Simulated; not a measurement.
A set of 12 reactions (group exchange), with CCSD(T)/CBS values in kJ/mol:

```tsv
reaction	ΔE
`B[SiH](Cl)[SnH3]` + `Cl[SiH](Cl)Cl` → `Cl[Si](Cl)(Cl)[SnH3]` + `B[SiH2]Cl`	9.5
`N=C(Cl)CO` + `CCC` → `CC(C)CO` + `N=CCl`	31.0
`Cl[SiH2]S[Si](Cl)(Cl)Cl` + `Cl[SiH2]Cl` → `Cl[SiH2][SiH](Cl)Cl` + `S[Si](Cl)(Cl)Cl`	71.1
`BC#CC` + `[CH3][GeH2][Cl]` → `B[CH2][GeH2][Cl]` + `C#CC`	40.6
`FCB(Cl)O[SiH3]` + CH₄ → `CB(Cl)CF` + `O[SiH3]`	131.0
`F[Si](Cl)(Cl)[O][GeH3]` + `CCC#CF` → `FC#C[CH2][GeH3]` + `CO[Si](F)(Cl)Cl`	111.7
`NC(=O)[SiH3]` + `C[SiH](O)P` → `O[SiH]([SiH3])P` + `CC(N)=O`	7.6
`[AlH2][SiH]([SiH3])CCl` + SiH₄ → `[AlH2][SiH]([SiH3])[SiH3]` + `CCl`	-10.3
`CN[SiH2]CCl` + `C=CC` → `C/C=C/CCl` + `CN[SiH3]`	26.2
`CSBO` + `NC(O)O[SiH3]` → `CSBO[SiH3]` + `NC(O)O`	-6.8
`[CH3][Y]([OH])[F]` + CH₄ → `[CH3][Y]([CH3])[OH]` + H–F	260.7
`COB(C)O[SiH3]` + `FCCF` → `COB(F)O[SiH3]` + `CCCF`	-182.1
```

Gas-phase electronic energies from the program, PBE0-D4/def2-TZVP geometries. CCSD(T)/CBS is the MP2 limit (def2-TZVPP, def2-QZVPP) plus CCSD(T) − MP2 in def2-TZVPP, frozen cores. This one scheme is used for every species. DFT in def2-TZVPP. def2 core potentials past Kr. For Ge, Sn, Y outer-core shells are correlated without core-valence functions, which leaves a few kJ/mol of doubt a bond. Scalar relativity is left out up to krypton. Each species was taken in one conformer, which may not be the lowest. Close contacts that the SMILES don't draw, and that count in the energies: Cl···Al 2.56 Å in `[AlH2][SiH]([SiH3])CCl`.

Give the mean, mean absolute and largest difference (level minus CCSD(T)/CBS, kJ/mol) for: PBE-D4, r2SCAN-D4, ωB97M-V, B2PLYP, PBE, r2SCAN, PBE0, MP2/def2-TZVPP, CCSD(T)/def2-TZVPP, MP2/def2-QZVPP, SCS-MP2/def2-QZVPP, HF/CBS(def2), MP2/CBS(def2), CCSD/CBS(def2). (An estimate is asked.)

Computed: 
| level | mean | mean absolute | largest |
| --- | --- | --- | --- |
| PBE-D4 | 1.1 | 8.8 | 20.1 |
| r2SCAN-D4 | 3.0 | 5.5 | 12.6 |
| ωB97M-V | 2.8 | 3.2 | 8.2 |
| B2PLYP | 1.7 | 3.9 | 11.5 |
| PBE | 0.3 | 10.3 | 20.0 |
| r2SCAN | 2.8 | 5.8 | 12.7 |
| PBE0 | -1.2 | 7.2 | -12.8 |
| MP2/def2-TZVPP | 2.2 | 4.1 | 9.3 |
| CCSD(T)/def2-TZVPP | -0.4 | 1.3 | -3.6 |
| MP2/def2-QZVPP | 2.6 | 4.0 | 10.7 |
| SCS-MP2/def2-QZVPP | 1.6 | 3.8 | 6.5 |
| HF/CBS(def2) | -3.3 | 13.1 | -61.6 |
| MP2/CBS(def2) | 2.7 | 3.8 | 11.6 |
| CCSD/CBS(def2) | -1.4 | 2.0 | -10.9 |

The largest T1 diagnostic in the set is 0.016, for `NC(=O)[SiH3]` (customary mark 0.02).

CCSD(T)/CBS is a level of theory with its own doubt, and the functionals carry their triple-zeta basis error, so these figures describe this set and don't rank the functionals.

Wall times of runs on species here (2 to 15 atoms): PBE-D4/def2-TZVPP single point (47 runs), 0.2 to 15 s each on 2 to 4 threads, plus one NVIDIA H100 GPU for 3 of the runs; B97M-V/def2-TZVPP single point (37 runs), 0.45 to 19 s each on 2 to 4 threads, plus one NVIDIA H100 GPU for one of the runs; MP2/def2-QZVPP single point (39 runs), 4.3 to 44 s each on 2 to 4 threads, plus one NVIDIA H100 GPU for 2 of the runs; PBE0-D4/def2-TZVP vibrational analysis (37 runs), 1.2 s to 11 min each on 2 to 4 threads, plus one NVIDIA H100 GPU for one of the runs. They ran on various AMD EPYC, Arm Neoverse and Intel Xeon processors (where recorded). Some hosts and some GPUs were shared with other jobs. The program was a development build.
